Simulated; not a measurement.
Born–Oppenheimer molecular dynamics of BF₂H₇N₂O (13 atoms, charge 0, multiplicity 1). It starts from a rough guess of a transition structure, not a stationary point.

Computed with an electronic-structure code, UKS PBE/STO-3G.

```
ensemble                      : NVE (velocity Verlet)
time step                     : 0.5 fs
steps asked                   : 150
starting velocities drawn for : 100 K
seed                          : 518369
```

Frames 1 fs apart, positions in Å, forces in eV/Å.

Velocities at 60.0 fs (Å/ps):

```
B 2.55 1.53 1.49
N 4.52 4.39 2.24
F -4.21 -2.39 6.72
F 2.09 1.47 -7.18
H 16.11 -10.40 9.84
O 2.30 -2.10 3.19
H 4.17 3.11 -0.84
N -10.22 -1.92 -8.34
H -14.51 -17.39 21.11
H 22.28 -5.03 -20.32
H 21.79 8.95 5.50
H 21.81 15.07 -4.51
H -16.20 5.70 15.93
```

```xyz
13
Properties=species:S:1:pos:R:3:forces:R:3 time_fs=60.0 energy_less_start_eV=-0.395 T=373
B -1.295 0.282 -0.643 1.94 -0.79 0.95
N -0.317 -1.214 -0.307 -0.58 2.52 0.35
F -1.461 0.311 -1.980 -0.35 0.39 -0.55
F -2.312 0.179 0.239 -0.54 0.40 0.00
H 0.690 0.941 0.415 -0.36 0.52 0.43
O -0.296 1.516 -0.157 1.06 0.11 -3.33
H 0.572 -0.697 0.426 0.10 -1.29 -0.11
N 1.316 0.121 0.994 1.36 0.22 0.63
H -0.988 -1.874 0.159 0.17 -0.57 -0.31
H 0.028 -1.577 -1.225 -0.10 -0.76 -0.17
H 0.265 1.760 -1.095 -1.91 -0.59 2.33
H 2.381 0.101 0.843 -0.99 0.02 0.13
H 1.149 0.253 2.034 0.20 -0.18 -0.34
13
Properties=species:S:1:pos:R:3:forces:R:3 time_fs=61.0 energy_less_start_eV=-0.309 T=314
B -1.292 0.283 -0.641 2.09 -0.70 0.88
N -0.313 -1.209 -0.305 -1.04 1.17 -0.15
F -1.466 0.309 -1.973 -0.33 0.40 -0.78
F -2.310 0.181 0.232 -0.70 0.38 0.22
H 0.704 0.933 0.427 -0.72 0.86 0.14
O -0.294 1.514 -0.155 1.02 0.15 -3.12
H 0.577 -0.700 0.424 -0.03 -1.41 -0.19
N 1.306 0.119 0.986 2.64 0.20 1.82
H -1.001 -1.893 0.178 1.02 0.25 -0.94
H 0.050 -1.586 -1.245 -0.55 -0.36 0.89
H 0.278 1.766 -1.078 -1.92 -0.62 2.14
H 2.397 0.116 0.839 -1.83 -0.02 0.27
H 1.134 0.258 2.047 0.35 -0.30 -1.18
13
Properties=species:S:1:pos:R:3:forces:R:3 time_fs=62.0 energy_less_start_eV=-0.314 T=318
B -1.286 0.283 -0.638 2.15 -0.57 0.81
N -0.309 -1.203 -0.302 -1.28 0.11 -0.60
F -1.470 0.307 -1.967 -0.29 0.40 -0.94
F -2.308 0.183 0.224 -0.81 0.35 0.41
H 0.711 0.934 0.440 -0.96 0.96 -0.08
O -0.290 1.512 -0.154 0.50 -0.02 -2.23
H 0.581 -0.717 0.421 -0.06 -1.23 -0.18
N 1.299 0.117 0.979 3.15 0.11 2.47
H -1.004 -1.910 0.188 1.45 0.76 -1.25
H 0.066 -1.597 -1.256 -0.83 -0.03 1.55
H 0.272 1.766 -1.042 -1.46 -0.42 1.24
H 2.396 0.131 0.838 -1.98 -0.05 0.30
H 1.122 0.260 2.049 0.42 -0.37 -1.50
13
Properties=species:S:1:pos:R:3:forces:R:3 time_fs=63.0 energy_less_start_eV=-0.419 T=390
B -1.279 0.283 -0.635 2.09 -0.43 0.75
N -0.306 -1.197 -0.301 -1.33 -0.54 -0.90
F -1.475 0.305 -1.961 -0.22 0.40 -1.03
F -2.307 0.184 0.218 -0.85 0.32 0.56
H 0.710 0.943 0.452 -1.01 0.73 -0.17
O -0.287 1.510 -0.155 -0.60 -0.45 -0.54
H 0.585 -0.745 0.416 0.01 -0.78 -0.08
N 1.293 0.116 0.974 2.82 0.04 2.45
H -0.993 -1.920 0.186 1.45 0.91 -1.23
H 0.074 -1.609 -1.254 -0.89 0.17 1.70
H 0.253 1.763 -0.994 -0.44 0.06 -0.49
H 2.376 0.146 0.839 -1.45 -0.06 0.24
H 1.114 0.258 2.037 0.41 -0.38 -1.24
13
Properties=species:S:1:pos:R:3:forces:R:3 time_fs=64.0 energy_less_start_eV=-0.486 T=436
B -1.270 0.283 -0.631 1.91 -0.34 0.66
N -0.305 -1.191 -0.299 -1.18 -0.72 -1.02
F -1.480 0.303 -1.956 -0.12 0.40 -1.05
F -2.306 0.187 0.211 -0.83 0.30 0.66
H 0.698 0.960 0.463 -0.85 0.23 -0.13
O -0.284 1.507 -0.157 -2.06 -1.04 1.57
H 0.588 -0.780 0.410 0.13 -0.15 0.06
N 1.289 0.114 0.970 1.73 -0.01 1.83
H -0.969 -1.921 0.173 1.03 0.70 -0.89
H 0.074 -1.619 -1.234 -0.73 0.23 1.34
H 0.230 1.760 -0.951 0.93 0.75 -2.68
H 2.343 0.160 0.843 -0.27 -0.03 0.10
H 1.110 0.253 2.014 0.30 -0.32 -0.45
13
Properties=species:S:1:pos:R:3:forces:R:3 time_fs=65.0 energy_less_start_eV=-0.469 T=425
B -1.259 0.282 -0.626 1.60 -0.32 0.53
N -0.304 -1.186 -0.299 -0.83 -0.34 -0.93
F -1.484 0.302 -1.951 0.01 0.41 -1.00
F -2.306 0.189 0.205 -0.76 0.29 0.73
H 0.678 0.978 0.472 -0.50 -0.37 -0.06
O -0.282 1.504 -0.157 -2.91 -1.28 2.64
H 0.593 -0.818 0.405 0.25 0.50 0.20
N 1.286 0.113 0.968 0.24 -0.08 0.85
H -0.935 -1.916 0.151 0.23 0.11 -0.26
H 0.067 -1.628 -1.203 -0.36 0.10 0.48
H 0.215 1.764 -0.933 1.66 1.15 -3.79
H 2.307 0.173 0.848 1.27 0.07 -0.10
H 1.109 0.245 1.986 0.12 -0.23 0.70
13
Properties=species:S:1:pos:R:3:forces:R:3 time_fs=66.0 energy_less_start_eV=-0.445 T=408
B -1.247 0.281 -0.621 1.16 -0.39 0.31
N -0.303 -1.181 -0.299 -0.39 0.47 -0.62
F -1.489 0.300 -1.947 0.14 0.41 -0.90
F -2.306 0.191 0.199 -0.64 0.28 0.77
H 0.654 0.993 0.481 -0.06 -0.87 -0.01
O -0.282 1.501 -0.156 -2.39 -0.67 1.50
H 0.601 -0.850 0.402 0.30 1.03 0.29
N 1.284 0.111 0.966 -0.86 -0.18 -0.03
H -0.899 -1.910 0.127 -0.78 -0.71 0.54
H 0.057 -1.635 -1.167 0.17 -0.16 -0.72
H 0.215 1.778 -0.949 1.01 0.77 -2.63
H 2.283 0.188 0.852 2.39 0.18 -0.26
H 1.109 0.234 1.966 -0.05 -0.16 1.74
13
Properties=species:S:1:pos:R:3:forces:R:3 time_fs=67.0 energy_less_start_eV=-0.403 T=379
B -1.234 0.280 -0.615 0.62 -0.52 0.04
N -0.303 -1.175 -0.300 -0.07 1.09 -0.20
F -1.494 0.299 -1.944 0.28 0.41 -0.78
F -2.306 0.194 0.194 -0.49 0.28 0.81
H 0.629 1.000 0.489 0.38 -1.13 -0.02
O -0.283 1.497 -0.154 -1.27 0.38 -0.70
H 0.611 -0.872 0.402 0.28 1.36 0.30
N 1.281 0.109 0.965 -0.79 -0.19 -0.27
H -0.871 -1.911 0.108 -1.53 -1.30 1.17
H 0.048 -1.644 -1.138 0.66 -0.40 -1.77
H 0.225 1.800 -0.991 -0.23 -0.04 -0.36
H 2.282 0.203 0.853 2.26 0.23 -0.26
H 1.109 0.222 1.961 -0.08 -0.16 2.03
13
Properties=species:S:1:pos:R:3:forces:R:3 time_fs=68.0 energy_less_start_eV=-0.368 T=355
B -1.220 0.278 -0.610 0.03 -0.63 -0.26
N -0.303 -1.169 -0.300 -0.04 0.71 0.06
F -1.498 0.299 -1.940 0.41 0.42 -0.65
F -2.307 0.197 0.188 -0.34 0.27 0.83
H 0.608 0.997 0.498 0.71 -1.11 -0.08
O -0.285 1.493 -0.152 -0.44 1.22 -2.39
H 0.624 -0.882 0.404 0.18 1.43 0.24
N 1.278 0.107 0.963 0.32 -0.06 0.35
H -0.857 -1.924 0.100 -1.58 -1.10 1.27
H 0.045 -1.657 -1.125 0.81 -0.32 -2.06
H 0.233 1.821 -1.036 -1.12 -0.72 1.43
H 2.301 0.222 0.852 1.00 0.14 -0.11
H 1.108 0.208 1.975 0.06 -0.23 1.36
13
Properties=species:S:1:pos:R:3:forces:R:3 time_fs=69.0 energy_less_start_eV=-0.353 T=344
B -1.206 0.276 -0.605 -0.59 -0.70 -0.55
N -0.303 -1.163 -0.301 -0.14 -0.71 -0.02
F -1.503 0.298 -1.937 0.54 0.42 -0.54
F -2.308 0.199 0.184 -0.17 0.25 0.85
H 0.594 0.983 0.505 0.83 -0.82 -0.19
O -0.287 1.490 -0.152 -0.01 1.60 -3.14
H 0.638 -0.878 0.409 0.02 1.26 0.10
N 1.274 0.105 0.962 1.70 0.12 1.51
H -0.857 -1.946 0.103 -0.99 -0.17 0.86
H 0.050 -1.672 -1.132 0.54 0.15 -1.44
H 0.230 1.836 -1.067 -1.47 -1.07 2.33
H 2.329 0.241 0.850 -0.50 -0.03 0.05
H 1.107 0.192 2.002 0.25 -0.31 0.18
13
Properties=species:S:1:pos:R:3:forces:R:3 time_fs=70.0 energy_less_start_eV=-0.323 T=323
B -1.193 0.273 -0.600 -1.21 -0.70 -0.79
N -0.303 -1.157 -0.302 -0.17 -2.33 -0.30
F -1.507 0.297 -1.935 0.66 0.42 -0.46
F -2.309 0.202 0.180 -0.01 0.23 0.86
H 0.587 0.961 0.511 0.72 -0.33 -0.34
O -0.289 1.488 -0.154 0.13 1.56 -3.07
H 0.653 -0.863 0.414 -0.17 0.88 -0.08
N 1.272 0.103 0.961 2.80 0.26 2.65
H -0.867 -1.971 0.115 -0.24 0.90 0.26
H 0.060 -1.686 -1.152 0.06 0.75 -0.41
H 0.213 1.841 -1.077 -1.40 -1.11 2.45
H 2.354 0.260 0.849 -1.55 -0.20 0.13
H 1.109 0.173 2.031 0.38 -0.32 -0.91
13
Properties=species:S:1:pos:R:3:forces:R:3 time_fs=71.0 energy_less_start_eV=-0.307 T=312
B -1.181 0.270 -0.596 -1.79 -0.66 -0.97
N -0.303 -1.152 -0.303 -0.07 -3.40 -0.56
F -1.510 0.297 -1.932 0.77 0.41 -0.40
F -2.309 0.205 0.176 0.14 0.19 0.86
H 0.587 0.936 0.514 0.46 0.25 -0.47
O -0.292 1.487 -0.157 -0.01 1.11 -2.24
H 0.666 -0.838 0.419 -0.36 0.38 -0.28
N 1.272 0.102 0.963 3.43 0.33 3.42
H -0.879 -1.986 0.130 0.33 1.62 -0.23
H 0.070 -1.693 -1.176 -0.37 1.19 0.50
H 0.184 1.835 -1.064 -0.94 -0.84 1.79
H 2.363 0.277 0.848 -1.98 -0.33 0.13
H 1.115 0.151 2.051 0.39 -0.27 -1.56
```

Of the whole run (75 fs, mean temperature of the second half 361 K): The conserved energy stayed within 0.89 meV per atom of its start (net change -0.59 meV per atom), so the integration is sound. The system heated up, since it started high on the potential surface and ran downhill. A run of 0.075 ps of so small a system gives no equilibrium averages. The orbitals stay closed-shell, which can raise the energy where a bond breaks towards radicals; this wasn't checked here. Limits of this set-up: minimal basis.

Run time: 15 min on 1 thread of Arm Neoverse N1, with other jobs on the host, peak memory 0.12 GiB.
